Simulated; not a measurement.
```yaml
crystal:
  periodic: [true, true, true]
  atoms:
    - {symbol: C, position_ang: [-1.225551, -1.102465, 0.789130]}
    - {symbol: C, position_ang: [-0.698859, -0.484127, -0.258823]}
    - {symbol: C, position_ang: [0.764505, -0.189780, -0.429665]}
    - {symbol: B, position_ang: [0.962571, 1.344884, -0.203014]}
    - {symbol: Cl, position_ang: [1.601410, 1.965586, 1.298950]}
    - {symbol: Cl, position_ang: [0.483141, 2.492984, -1.434312]}
    - {symbol: H, position_ang: [-2.293400, -1.269268, 0.864857]}
    - {symbol: H, position_ang: [-0.608288, -1.468226, 1.603474]}
    - {symbol: H, position_ang: [-1.351567, -0.123494, -1.050019]}
    - {symbol: H, position_ang: [1.078580, -0.454824, -1.444829]}
    - {symbol: H, position_ang: [1.352759, -0.768170, 0.284850]}
basis:
  gaussian: {orbitals: def2-SVPD}
total_charge: 1
magnetization: {spin_polarized: true, initial_magnetization: 1}
hamiltonian: {xc: {name: B97}}
accuracy: high
output: {forces: true}
```

```sh
$ dft run in.yaml --threads 4 --pin off --events-out ev --progress --plain --max-ram 10444MiB
```

Output, abridged:

```
Error: YAML parse error: error: line 2 column 3: crystal: missing field `lattice` (a structure is typed as `lattice` and `atoms`, a molecule's as `atoms` in Å alone, or read from a run's directory, `checkpoint`)
 --> <input>:2:3
1 | crystal:
2 |   periodic: [true, true, true]
3 |   atoms:
4 |     - {symbol: C, position_ang: [-1.225551, -1.102465, 0.789130]}
```

(1) What is wrong with this run?

Answers

(1) The molecule is marked periodic without a cell. The program refused the input.
